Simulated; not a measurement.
A set of 12 reactions (ligand exchange), with CCSD(T)/CBS values in kJ/mol:

```json
{"reaction": "`B[C](=C)[SnH3]` + `CCN` → `CC[NH][SnH3]` + `BC=C`", "ΔE": "-8.7"}
{"reaction": "`B/C=C\\O[SiH2][GaH2]` + HBr → `[GaH2][Br]` + `B/C=C/O[SiH3]`", "ΔE": "-146.6"}
{"reaction": "`BC[O][Al]([F])[SH]` + H–F → `[F][Al]([F])[SH]` + `BCO`", "ΔE": "-47.8"}
{"reaction": "`B/C(C)=C/F` + `N[SiH](F)F` → `BN[SiH](F)F` + `C/C=C\\F`", "ΔE": "-94.8"}
{"reaction": "`C#[C][GeH2][SiH3]` + CH₃SH → `C[S][GeH2][SiH3]` + `C#C`", "ΔE": "-28.4"}
{"reaction": "`C[SiH](O)[SbH2]` + CH₃OH → `CO[SiH](C)O` + `[SbH3]`", "ΔE": "-84.3"}
{"reaction": "`CB(F)[SeH]` + `O[SiH3]` → `CB(F)O[SiH3]` + H₂Se", "ΔE": "-77.1"}
{"reaction": "`C[CH](C)[Mg][NH2]` + CH₃OH → `C[O][Mg][NH2]` + `CCC`", "ΔE": "-162.2"}
{"reaction": "`[SiH3][O][GeH3]` + `F[SiH](F)S` → `F[SiH](F)[S][GeH3]` + `O[SiH3]`", "ΔE": "-18.6"}
{"reaction": "`BC(=C)S[SiH2]F` + `C=N` → `C=N[SiH2]F` + `BC(=C)S`", "ΔE": "8.9"}
{"reaction": "`C=[N][AlH][SiH3]` + `[OH][SnH]([F])[F]` → `[F][SnH]([F])[O][SiH3]` + `C=[N][AlH2]`", "ΔE": "-90.7"}
{"reaction": "`[SiH3][SbH][SiH3]` + PH₃ → `[SiH3]P` + `[SiH3][SbH2]`", "ΔE": "24.0"}
```

Isolated molecules relaxed with PBE0-D4/def2-TZVP; ΔE leaves out vibrations. CCSD(T)/CBS is the MP2 limit (def2-TZVPP, def2-QZVPP) plus CCSD(T) − MP2 in def2-TZVPP, frozen cores. This one scheme is used for every species. Double bonds are as drawn, so ΔE can hold a change between cis and trans. DFT in def2-TZVPP. B3LYP here is the variant with VWN-RPA as its local correlation; programs differ in this. Elements past krypton have def2 core potentials. For Br, Ga, Ge, Mg, Sb, Se, Sn outer-core shells are correlated without core-valence functions, which leaves a few kJ/mol of doubt a bond. Scalar relativity is left out up to krypton. One conformer a species, not always the lowest. Close contacts that the SMILES don't draw, and that count in the energies: O···B 1.68 Å in `BCO`.

**Question.** Give the mean, mean absolute and largest difference (level minus CCSD(T)/CBS, kJ/mol) for: r2SCAN-D4, PBE0-D4, B3LYP-D4, ωB97X-V, ωB97M-V, B2PLYP, PBE, r2SCAN, B3LYP, SCS-MP2/def2-TZVPP, CCSD/def2-TZVPP, CCSD(T)/def2-TZVPP, MP2/def2-QZVPP, CCSD/CBS(def2). (An estimate is asked.)

**Answer.** The calculation gave: 
```json
{"level": "r2SCAN-D4", "mean": "-1.1", "mean absolute": "3.8", "largest": "11.0"}
{"level": "PBE0-D4", "mean": "3.5", "mean absolute": "5.8", "largest": "21.8"}
{"level": "B3LYP-D4", "mean": "-1.0", "mean absolute": "3.4", "largest": "6.4"}
{"level": "ωB97X-V", "mean": "-1.4", "mean absolute": "2.9", "largest": "-7.3"}
{"level": "ωB97M-V", "mean": "-2.0", "mean absolute": "2.3", "largest": "-8.7"}
{"level": "B2PLYP", "mean": "-2.9", "mean absolute": "4.5", "largest": "-9.2"}
{"level": "PBE", "mean": "4.6", "mean absolute": "8.9", "largest": "33.5"}
{"level": "r2SCAN", "mean": "-1.4", "mean absolute": "4.2", "largest": "11.2"}
{"level": "B3LYP", "mean": "-2.8", "mean absolute": "5.3", "largest": "-11.8"}
{"level": "SCS-MP2/def2-TZVPP", "mean": "-2.6", "mean absolute": "5.2", "largest": "-11.4"}
{"level": "CCSD/def2-TZVPP", "mean": "-1.4", "mean absolute": "4.3", "largest": "-11.0"}
{"level": "CCSD(T)/def2-TZVPP", "mean": "-0.2", "mean absolute": "3.1", "largest": "-8.4"}
{"level": "MP2/def2-QZVPP", "mean": "-1.1", "mean absolute": "3.5", "largest": "-9.1"}
{"level": "CCSD/CBS(def2)", "mean": "-1.3", "mean absolute": "2.5", "largest": "-4.7"}
```

The largest T1 diagnostic in the set is 0.015, for `C=[N][AlH][SiH3]` (customary mark 0.02).

CCSD(T)/CBS is a level of theory with its own doubt, and the functionals carry their triple-zeta basis error, so these figures describe this set and don't rank the functionals.

Wall-clock times of runs on species here (2 to 14 atoms): PBE0-D4/def2-TZVPP single point (46 runs), 0.15 to 13 s each on 2 to 4 threads, plus one NVIDIA H100 GPU for 2 of the runs; r2SCAN-D4/def2-TZVPP single point (46 runs), 0.5 to 18 s each on 2 to 4 threads, plus one NVIDIA H100 GPU for 2 of the runs; wB97X-V/def2-TZVPP single point (46 runs), 0.4 to 12 s each on 2 to 4 threads, plus one NVIDIA H100 GPU for 2 of the runs; CCSD(T)/def2-QZVPP single point (12 runs), 0.75 to 87 s each on 2 to 4 threads, plus one NVIDIA H100 GPU for 3 of the runs; MP2/def2-QZVPP single point (34 runs), 4.3 to 37 s each on 2 to 4 threads, plus one NVIDIA H100 GPU for 2 of the runs; PBE0-D4/def2-TZVP vibrational analysis (36 runs), 1.2 s to 3.5 min each on 2 to 4 threads, plus one NVIDIA H100 GPU for one of the runs. They ran on various AMD EPYC, Arm Neoverse and Intel Xeon processors (where recorded). Some hosts and some GPUs were shared, so the times are rough. The program was a development build.
